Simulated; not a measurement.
The numbers below are computed, except where a source is named.
Correlation energies from several functionals, in hartree. Species: Ra [Rn] 7s2; Li2+ 1s1; Gd35+ [Ar] 3d10 4s1; C3+ [He] 2s1; Yb [Xe] 4f14 6s2. Code: a radial shooting solver on a logarithmic mesh with Libxc functionals. Model: non-relativistic Kohn-Sham, exchange-only PBE, spin-polarised, spherical densities, point nucleus. Every spin shell is full or empty, so the densities are truly spherical. Functionals are evaluated on that one density, not self-consistently.

| functional | Ra | Li2+ | Gd35+ | C3+ | Yb |
|---|---|---|---|---|---|
| PW92 | -9.1799 | -0.034127 | -3.5312 | -0.20308 | -7.1069 |
| VWN5 | -9.2158 | -0.034063 | -3.5439 | -0.20407 | -7.1365 |
| PZ | -9.1911 | -0.034253 | -3.5399 | -0.20225 | -7.1106 |
| Wigner | -4.7317 | 0 | -1.5820 | -0.11268 | -3.7639 |
| PW91 | -5.8165 | -0.0076768 | -1.8727 | -0.067491 | -4.4320 |
| SCAN | -5.4656 | 0 | -1.6584 | -0.054693 | -4.1951 |
| B95 | -6.7552 | 0 | -2.3141 | -0.073049 | -5.1126 |
| Tao-Mo | -5.3051 | 0 | -1.5988 | -0.039154 | -4.0253 |

Time and hardware: 5 timed runs behind this took 0.05 to 0.3 s of wall time each (median 0.14 s), on one thread (processor not recorded).
